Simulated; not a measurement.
The atomisation energy (no zero-point term) down a group: O to Te

Gas-phase molecules, one atom swapped for its congeners: C2H6OZn `C[O][Zn][CH3]`; C2H6SZn `C[S][Zn][CH3]`; C2H6SeZn `[CH3][Zn][Se]C`; C2H6TeZn `[CH3][Zn][Te]C`. All are singlets with charge 0.

Shapes, held fixed at every level: PBE0-D4/def2-TZVP. Programs: an electronic-structure code. Values in eV.

```csv
level,C2H6OZn,C2H6SeZn,C2H6TeZn
HF/def2-SVP,26.01,25.14,24.51
PBE-D4/def2-TZVPP,35.97,34.12,33.44
BHLYP-D4/def2-TZVPP,34.22,32.80,32.16
r2SCAN0-D4/def2-TZVPP,35.03,33.56,32.82
wB97M-V/def2-TZVPP,35.43,33.63,32.91
wB97X-V/def2-TZVPP,35.50,33.79,33.09
```

(1) Estimate the column for C2H6SZn from its neighbours.

## Answers

(1) The mean of the neighbours at wB97X-V/def2-TZVPP is 34.64 eV, against 34.40 from the run. All rows: HF/def2-SVP 25.54; PBE-D4/def2-TZVPP 34.72; BHLYP-D4/def2-TZVPP 33.33; r2SCAN0-D4/def2-TZVPP 34.13; wB97M-V/def2-TZVPP 34.35; wB97X-V/def2-TZVPP 34.40 eV. At wB97X-V/def2-TZVPP the atomisation energy falls at every step, from 35.50 to 33.09 eV. Every level shows the same order. For atoms past krypton def2 sets carry core potentials with scalar relativity. Relativity is left out for Se, Zn. Spin-orbit coupling, which grows down the group, is left out (summed over each molecule's free atoms 0.02, 0.03, 0.12, 0.27 eV).

Time and hardware: 24 timed runs behind this (inputs of 10 atoms) needed 1.8 to 27 s of wall time each (median 5.8 s), on 2 to 4 threads of various AMD EPYC, Arm Neoverse and Intel Xeon processors. Among them: PBE-D4/def2-TZVPP single point (4 runs), 1.8 to 5.5 s each; wB97M-V/def2-TZVPP single point (4 runs), 8 to 27 s each. Each time covers all that its run computed. The hosts were shared, and the program was a development build.
